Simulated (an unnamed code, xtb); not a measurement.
One start relaxed at several levels (xtb for GFN2-xTB, else the unnamed code in def2-TZVP; the unnamed code runs restricted): C4H9N, drawn as [CH][C@@H](N)CC.

```xyz
14

C     -0.2512     1.4297    -0.9348
C      0.8594    -2.0491     0.3617
N     -0.6564    -0.4753     1.4567
C     -0.0896    -0.8696     0.1652
C      0.6748     0.3016    -0.4803
H      0.3376     2.1871    -1.4941
H     -1.0451     1.0357    -1.6043
H     -0.7171     1.9324    -0.0621
H      1.6828    -1.7832     1.0591
H     -1.0826    -1.3205     1.9031
H     -1.4551     0.1763     1.2834
H     -0.9039    -1.2044    -0.5159
H      1.4220     0.7084     0.2360
H      1.2245    -0.0691    -1.3736
```
Charge 0, spin multiplicity 1.

Bonds are judged by distance (1.2 times the sum of covalent radii, 1.32 for bridging hydrogen, 1.5 where pieces are held stiffly; atoms across a flat four-ring of two O, N, S or halogen bridges, and doubly bridged s-block atoms, are not joined).

| level | first stationary point | lowering from it (kcal/mol) | final structure | point group | C–C bonds (Å) | C–N bonds (Å) | C–H bonds (Å) | lowest mode (cm⁻¹) | rough cost (core-s, shared machine) |
|---|---|---|---|---|---|---|---|---|---|
| GFN2-xTB | minimum | 0.0 | C[C@@H]1C[C@H]1N | C1 | 1.501 to 1.507 | 1.436 | 1.078 to 1.093 | 164 | - |
| PBE0-D3(BJ) | minimum | 0.0 | … | C1 | … | … | … | … | 1000 |

### Question
Estimate the withheld PBE0-D3(BJ) entries.

### Answer

- PBE0-D3(BJ), final structure: C[C@H]1C[C@H]1N
- PBE0-D3(BJ), C–C bonds (Å): 1.498 to 1.504
- PBE0-D3(BJ), C–N bonds (Å): 1.432
- PBE0-D3(BJ), C–H bonds (Å): 1.083 to 1.094
- PBE0-D3(BJ), lowest mode (cm⁻¹): 184

GFN2-xTB: Another start of this set ends 7.20 kcal/mol lower at this level (C[C@@H]1CCN1; C1).
PBE0-D3(BJ): Another start of this set ends 9.85 kcal/mol lower at this level (CC(C)=CN; C1).
